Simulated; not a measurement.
Mulliken charges of `C[O][SnH][SH]` radical from PBE/def2-TZVPP (PBE0-D4/def2-TZVP geometry).

```csv
atom,x (Å),y (Å),z (Å),charge (e)
C1,-1.546,0.150,0.358,-0.131
O2,-0.361,0.293,-0.381,-0.450
Sn3,1.141,-0.976,-0.172,0.651
S4,2.946,0.308,-1.130,-0.358
H5,-2.086,1.102,0.325,0.098
H6,-2.204,-0.621,-0.064,0.093
H7,-1.365,-0.094,1.414,0.085
H8,1.406,-1.145,1.547,-0.121
H9,2.071,0.983,-1.897,0.132
```

By hand: the dipole of these point charges (1 e Å = 4.8032 D).

Σ q r = (-0.369, -0.587, 0.126) e Å, of length 0.705 e Å = 3.39 D.

How does the dipole of the full density compare? (Estimate.)

The program gave: (-0.268, -0.214, 0.110) e Å, 1.73 D; the point charges give 1.96 times that, at 20° from its direction.

Point charges leave out the atoms' own dipoles, such as those of lone pairs, and Mulliken's split depends on the basis, so the two needn't agree.

Wall time of a run on this molecule: PBE0-D4/def2-TZVP relaxation, 48 s. It ran on one NVIDIA H100 GPU, with 2 threads of AMD EPYC 7R13. Shared host and GPU; development build.
